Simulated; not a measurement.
Task: Charge is removed step by step from the 6s down level of Fm+, starting from [Xe] 4f14 5d10 5f12 6s(up 1, down 1) 6p6 7s1. Method: scalar-relativistic Kohn-Sham, PBE, spin-polarised, spherical densities, point nucleus; open shells are filled with parallel spins first (spin-orbit coupling, left out, can overturn this in heavy ions); computed with a radial shooting solver on a logarithmic mesh with Libxc functionals. At the starting occupation the eigenvalue is -66.325 eV. Estimate the energy to remove one whole electron from this level, the eigenvalue at the end, and how far E(n) bends from a straight line.

Result: Delta-SCF 72.594 eV; final eigenvalue -79.262 eV; the deviation from the straight line is -1.619 eV at 0.5 electron removed, the largest on the grid computed. Slater's transition state (half an electron removed) gives 72.636 eV. Integrating minus the eigenvalue over the occupation (Janak's theorem) gives 72.688 eV. In this scalar-relativistic scheme the density is built from large components alone, so the theorem holds only approximately. The mean slope of the eigenvalue, de/dn, is 12.9 eV per electron.

Timing: 5 timed runs behind this took 0.4 to 0.44 s of wall time each (median 0.43 s), on one thread (processor not recorded).
